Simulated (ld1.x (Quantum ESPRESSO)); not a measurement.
# What one change does to a pseudopotential (polonium, TM)

- Element: polonium
- Generator: ld1.x (Quantum ESPRESSO) 7.5
- Type: norm-conserving Troullier–Martins (Kleinman–Bylander form)
- Functional: PBE
- Relativity: scalar-relativistic
- Frozen core: [Xe] 4f14
- Valence charge: 16
- Reference configuration: 5d10 6s2 6p2 (charge +2)
- Partial waves: 6s (bound): rc 1.65 bohr; 5d (bound): rc 1.50 bohr; 6p (bound): rc 1.65 bohr
- Local potential: the p channel
- Core correction: none

Change: wave 6p (bound): rc 1.65 bohr becomes 6p (bound): rc 1.40 bohr.

Cutoffs: the cutoffs (Ry, on a coarse ladder) from which the occupation-weighted sum of valence levels, in a spherical-Bessel basis at the reference potential, stays within 10 and 1 mRy of its value at 400 Ry; they do not see the model core or the augmentation charge, which bear on the density cutoff. Errors are all-electron minus pseudo energies relative to the spin-unpolarised reference configuration.

Task: What does the change do?

Result: The bound ghosts move from s to p; the miss of the reference levels goes from 0.00 to 0.77 eV; the number of tests that count goes from 7 to 6; of the 6 tests that both files solve, the error grows in 6 and shrinks in 0 by more than 15 % and 0.3 meV (median size 25.6 → 106.8 meV). That the errors move this way runs against the usual rule that smaller radii transfer better.

| quantity | base | changed |
| --- | --- | --- |
| cutoffs, loose and tight | 80 Ry, 140 Ry | not determined |
| bound ghosts | s | p (extra level of the local part) |
| largest miss of a reference level, eV | 0.00 | 0.77 |
| tests counted (converged, no solver errors) | 7 of 7 | 6 of 7 |
| error for 5d10 6s2 6p4, meV [ΔE -26.20 eV] | +50 | +279 |
| error for 5d10 6s2 6p3, meV [ΔE -17.00 eV] | +20 | +123 |
| error for 5d10 6s2 6p1, meV [ΔE 25.51 eV] | -0.9 | -30 |
| error for 5d10 6s2 6p3.5, meV [ΔE -22.52 eV] | +35 | +202 |
| error for 5d10 6s0 6p6, meV [ΔE -2.97 eV] | +11 | +59 |
| error for 5d10 6s1 6p5, meV [ΔE -14.75 eV] | +31 | +91 |
| s: phases at 1.80 bohr within 0.05 rad from the reference energy up to (Ry; the scan ends near 5) | to the end of the scan | 4.0 |
| p: phases at 1.80 bohr within 0.05 rad from the reference energy up to (Ry; the scan ends near 5) | -0.9 | -1.2 |
| d: phases at 1.80 bohr within 0.05 rad from the reference energy up to (Ry; the scan ends near 5) | -0.5 | n/a |

Changed file: Tests not counted: 5d9 6s2 6p4 (solver errors, printed error -75.5 eV). ld1.x printed “convergence not achieved” for 1 of the counted tests; its residual had stalled under 1e-8, short of the target of 1e-14. A true bound ghost makes a file unfit for plane-wave use even where its test errors are small: the radial tests pick states by their node count and pass the ghost by. Where a test does run into it, the solver fails or the error is huge.

Of two timed runs behind this, the shorter needed 2.6 s of wall time and the longer 3 s, on one thread (processor not recorded).
